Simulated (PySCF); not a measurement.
# How well do the runs reproduce experiment for C6H12O?

**Experimental background.**

From Abu-samha, Wang, Carroll, Saethre, Boerve, Phys. Chem. Chem. Phys. 2026 (oxygen 1s photoelectron spectroscopy of gaseous alcohols), for the gas: O 1s binding energy of O1 538.311 eV; C 1s binding energy of C2 291.786 eV.

The results are set against them at the end.

Compound: C₆H₁₂O.
Atom-mapped SMILES: `[OH:1][CH:2]1[CH2:3][CH2:4][CH2:5][CH2:6][CH2:7]1` (hydrogens: H8 on O1; H9 on C2; H10, H11 on C3; H12, H13 on C4; H14, H15 on C5; H16, H17 on C6; H18, H19 on C7)

Cartesian coordinates in Å at the PBE0-D3(BJ)/def2-SVP level; atoms count from 1:
```
atom  x, y, z in Å
O1     2.4336    0.7614   -0.0330
C2     1.1241    0.3575    0.2804
C3     0.0752    1.2468   -0.3800
C4    -1.3451    0.8140   -0.0309
C5    -1.5794   -0.6546   -0.3711
C6    -0.5389   -1.5494    0.2952
C7     0.8794   -1.1105   -0.0548
H8     2.5444    0.6684   -0.9858
H9     1.0394    0.4796    1.3755
H10    0.2176    1.1901   -1.4767
H11    0.2593    2.2941   -0.0931
H12   -1.5143    0.9672    1.0503
H13   -2.0773    1.4538   -0.5490
H14   -2.5959   -0.9605   -0.0756
H15   -1.5220   -0.7862   -1.4670
H16   -0.6711   -1.5045    1.3914
H17   -0.6939   -2.6025    0.0112
H18    1.0497   -1.2489   -1.1402
H19    1.6307   -1.7280    0.4623
```

Runs made with PySCF (gas phase, on this PBE0-D3(BJ)/def2-SVP geometry; non-relativistic but for the core-level run):

```
                                                                          level                            job  basis functions  wall time
delta-SCF UKS SCAN, pcX-2 on the ionised atom, pcseg-1 elsewhere, spin-free X2C  ΔSCF core ionisation, 5 holes              189       79 s
```

Hardware: one thread, Arm Neoverse V1 (shared host).

Results beside the measurements:

**Core binding energies.** PySCF, delta-SCF UKS SCAN, pcX-2 on the ionised atom, pcseg-1 elsewhere, spin-free X2C.

```tsv
level and atom	computed (eV)	measured (eV)	computed − measured (eV)
O 1s, O1	538.40	538.311	+0.09
C 1s, C2	291.77	291.786	-0.02
```

Sources, in the order of the opening: Abu-samha, Wang, Carroll, Saethre, Boerve, Phys. Chem. Chem. Phys. 2026 (oxygen 1s photoelectron spectroscopy of gaseous alcohols). Against the first value of each row the mean signed difference is +0.03 eV and the largest in size +0.09 eV. The computed values are vertical, without vibrational structure; measured positions hang on the energy calibration. 

No measured geometry was used, and the causes of the misses weren't examined.
